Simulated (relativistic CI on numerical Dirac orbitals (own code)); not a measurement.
Pa65+: q coefficients and field-shift factors

Method of calculation: Dirac-Coulomb-Breit CI, orbitals from a KLI potential per configuration, derivatives by finite differences, unscaled Slater integrals, QED left out (own radial code, finite nucleus).

Configuration list (outside the closed core [Ne]): 3s²3p⁶3d⁸, 3s²3p⁵3d⁹, 3s²3p⁴3d¹⁰, 3s3p⁶3d⁹, 3p⁶3d¹⁰, 3s3p⁵3d¹⁰, 3s²3p⁶3d⁷4s, 3s²3p⁶3d⁷4p. Levels of other configurations are missing.

With x = (α/α₀)² − 1 an excitation energy changes as ω = ω₀ + qx; K = 2q/ω₀ is the relative enhancement. Terms are leading LS components, so labels can repeat. The field-shift factor is F = δν/δ⟨r²⟩ for the transition from the lowest level.

Lowest level 3s²3p⁶3d⁸ ³F4.

```tsv
Level	ω₀ (cm⁻¹)	q (cm⁻¹)	K	F (GHz/fm²)
3s²3p⁶3d⁸ ¹D2	97701	10250	0.21	0.431
3s²3p⁶3d⁸ ¹S0	319242	35810	0.224	5.25
3s²3p⁶3d⁸ ³F3	1438728	1.51e+06	2.1	101
3s²3p⁶3d⁸ ³P2	1541886	1.516e+06	1.97	102
3s²3p⁶3d⁸ ¹G4	1588938	1.496e+06	1.88	103
3s²3p⁶3d⁸ ³P1	1602460	1.531e+06	1.91	103
3s²3p⁶3d⁸ ³F2	2953021	3.023e+06	2.05	202
3s²3p⁶3d⁸ ³P0	3214226	3.041e+06	1.89	206
3s²3p⁵3d⁹ ³F°4	5340417	1.796e+06	0.672	213
3s²3p⁵3d⁹ ¹D°2	5450046	1.813e+06	0.665	212
3s²3p⁵3d⁹ ³D°3	5622221	1.826e+06	0.649	218
3s²3p⁵3d⁹ ¹P°1	5738383	1.837e+06	0.64	196
3s²3p⁵3d⁹ ³D°2	6942770	3.313e+06	0.954	316
```

At this charge energies of transitions that change n are usually good to better than 1 %, and those within a shell (Δn = 0) to a few per cent.
